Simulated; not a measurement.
The numbers below are computed, except where a source is named.
The niobium ion Nb2+, 39 electrons, occupied as [Ar] 3d10 4s2 4p5 4d3 5s1 (not the ground configuration). Code: a radial shooting solver on a logarithmic mesh with Libxc functionals. Model: Dirac Kohn-Sham, PBE, spin-unpolarised, spherical densities, finite nucleus; open shells are shared between the two j in proportion to 2j + 1; Fermi nuclear charge, rms radius 4.324 fm.

X-ray form factor f0, the Fourier transform of the density (f0(0) = 39):

| sin(theta)/lambda (1/angstrom) | f0 (electrons) |
|---|---|
| 0.05 | 38.348 |
| 0.1 | 36.634 |
| 0.15 | 34.370 |
| 0.2 | 31.993 |
| 0.25 | 29.728 |
| 0.3 | 27.658 |
| 0.4 | 24.151 |
| 0.5 | 21.398 |
| 0.6 | 19.174 |
| 0.8 | 15.513 |
| 1 | 12.421 |
| 1.25 | 9.454 |
| 1.5 | 7.539 |
| 2 | 5.689 |

Cost: the run behind this took 0.15 s of wall time on one thread (processor not recorded).
